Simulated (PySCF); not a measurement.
BH2Cl, SMILES BCl.

Geometry optimised at B3LYP-D3(BJ)/def2-TZVP.

Computed with HF/def2-TZVPD in PySCF.

Symmetry labels are those of the subgroup C2v that the program uses (full group C2v).

**Question.** List the valence orbital energies around the gap with their symmetry. (An estimate is asked for; the answer gives what the named calculation found.)

**Answer.** 
| orbital | symmetry | energy (eV) |
|---|---|---|
| HOMO−5 | A1 | -30.40 |
| HOMO−4 | A1 | -19.28 |
| HOMO−3 | B2 | -15.43 |
| HOMO−2 | A1 | -14.78 |
| HOMO−1 | B1 | -13.26 |
| HOMO | B2 | -11.99 |
| LUMO | A1 | 1.31 |
| LUMO+1 | B1 | 1.55 |
| LUMO+2 | A1 | 2.02 |
| LUMO+3 | B2 | 2.22 |
